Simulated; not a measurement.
Trend from Tl+ to Fr+: ionisation energy by Delta-SCF between NIST ground configurations, and size. Calculated with a radial shooting solver on a logarithmic mesh with Libxc functionals: scalar-relativistic Kohn-Sham, SCAN, spin-polarised, spherical densities, finite nucleus; open shells are filled with parallel spins first (spin-orbit coupling, left out, can overturn this in heavy ions); meta-GGA in the generalised Kohn-Sham scheme; Fermi nuclear charge, rms radius of each element as measured or else 0.836 A^(1/3) + 0.57 fm.

\begin{tabular}{lrrrrrr}
species & configuration & configuration of the ion & IE (eV) & NIST (eV) & kind & r at 0.001 e/bohr^3 (bohr) \\ \hline
Tl+ & [Hg] & [Xe] 4f14 5d10 6s1 & 20.624 & 20.428 & exp. & 3.93 \\
Pb+ & [Hg] 6p1 & [Hg] & 13.764 & 15.032 & exp. & 4.21 \\
Bi+ & [Hg] 6p2 & [Hg] 6p1 & 15.986 & 16.703 & exp. & 4.31 \\
Po+ & [Hg] 6p3 & [Hg] 6p2 & 18.223 & 19 & semi-emp. & 4.31 \\
At+ & [Hg] 6p4 & [Hg] 6p3 & 17.576 & 17.88 & semi-emp. & 4.30 \\
Rn+ & [Hg] 6p5 & [Hg] 6p4 & 19.841 & 19.0 & theory & 4.25 \\
Fr+ & [Rn] & [Hg] 6p5 & 22.203 & 22 & semi-emp. & 4.18 \\
\end{tabular}

Reference values: NIST Atomic Spectra Database (exp. = measured, semi-emp. = semi-empirical, theory = theoretical value adopted there). Open shells are spherical and high-spin; term and fine-structure splittings are not resolved. Spin-orbit splitting is averaged out at the scalar-relativistic level.

Run times: 14 timed runs behind this took 0.26 to 0.51 s of wall time each (median 0.38 s), on one thread (processor not recorded).
